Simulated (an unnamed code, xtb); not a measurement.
One start relaxed at several levels (xtb for GFN2-xTB, else the unnamed code in def2-TZVP; the unnamed code runs restricted): Ga(CH3)3, start shape: T-shaped.

```xyz
13

Ga     0.0355    -0.4945     0.4539
C      0.6263     0.7579     1.7722
H      0.7930     0.2403     2.7169
H      1.5566     1.2209     1.4431
H     -0.1333     1.5275     1.9092
C     -0.5553    -1.7469    -0.8643
H     -0.7220    -1.2295    -1.8090
H      0.2043    -2.5166    -1.0013
H     -1.4856    -2.2100    -0.5352
C     -0.0654     0.9120    -0.8371
H      0.2329     1.8527    -0.3743
H      0.6016     0.6899    -1.6700
H     -1.0883     0.9965    -1.2039
```
Charge 0, spin multiplicity 1.

Bonds are judged by distance (1.2 times the sum of covalent radii, 1.32 for bridging hydrogen, 1.5 where pieces are held stiffly; atoms across a flat four-ring of two O, N, S or halogen bridges, and doubly bridged s-block atoms, are not joined).

```csv
level,first stationary point,lowering from it (kcal/mol),final structure,point group,C–Ga bonds (Å),C–H bonds (Å),lowest mode (cm⁻¹),"rough cost (core-s, shared machine)"
GFN2-xTB,minimum,0.0,"same bonds, trigonal planar",C3h,2.046,1.093 to 1.094,33,-
PBE-D3(BJ),very flat minimum (lowest mode 17 cm⁻¹; its symmetry is not resolved),0.0,"same bonds, trigonal planar",C3h,1.989,1.098 to 1.101,17,400
```
